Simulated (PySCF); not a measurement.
The PySCF input:
```python
from pyscf import gto, scf, dft

mol = gto.M(
    atom='''
O     0.13464923    0.56165021   -0.32045018
O    -0.15653641   -0.64820873    0.35880197
H     1.08363793    0.77080803   -0.07973702
H    -0.42483443   -1.31694617   -0.30866757
H    -0.48370607    1.23860633    0.08159027
''',
    basis='6-31g**',
    charge=1,
    verbose=4,
)

mf = dft.RKS(mol)
mf.xc = 'pbe0'
mf = mf.density_fit(auxbasis='def2-universal-jkfit')
mf.kernel()
```

Task: What total energy does DF-PBE0/6-31G** (PySCF) give?

Result: -151.6534 Eh

Task: Predict the HOMO energy from DF-PBE0/6-31G**.

Result: -17.14 eV

Task: Give the number of basis functions at the level DF-PBE0/6-31G**.

Result: 43

Task: Give the Mulliken (on the basis functions themselves) charges in atom order at the level DF-PBE0/6-31G**.

Result: O1 -0.18, O2 -0.22, H3 0.48, H4 0.44, H5 0.48

Task: Estimate the HOMO-LUMO gap that DF-PBE0/6-31G** returns for this input.

Result: 9.23 eV
